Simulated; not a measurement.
Values are calculated unless marked as measured or tabulated.
Initial-state core-level shifts of the einsteinium ion Es+ when its valence configuration changes from [Rn] 5f11 7s1. Level of theory: Dirac Kohn-Sham, PBE, spin-unpolarised, spherical densities, point nucleus; open shells fill j = l - 1/2 first (a radial shooting solver on a logarithmic mesh with Libxc functionals). Shifts are changes of the shell-averaged eigenvalues in eV (positive: less bound).

valence                4s       4p       4d       6s
5f11 6d1           +1.037   +1.039   +1.040   +1.180
5f10.5 7s1.5       -3.307   -3.304   -3.305   -2.546
5f10.5 7s1 7p0.5   -3.879   -3.877   -3.877   -3.134
5f11 6d0.5 7s0.5   +0.548   +0.549   +0.550   +0.621
5f9 7s1 7p2       -16.675  -16.655  -16.654  -12.788
5f10 6d1 7s1       -5.380   -5.372   -5.371   -3.618
5f10 7s1.5 7p0.5   -7.420   -7.414   -7.414   -5.765
5f11 7p1           -1.146   -1.147   -1.147   -1.194
5f11 7s0.5 7p0.5   -0.579   -0.579   -0.579   -0.602

Cost: 10 timed runs behind this took 0.3 to 0.34 s of wall time each (median 0.33 s), on one thread (processor not recorded).
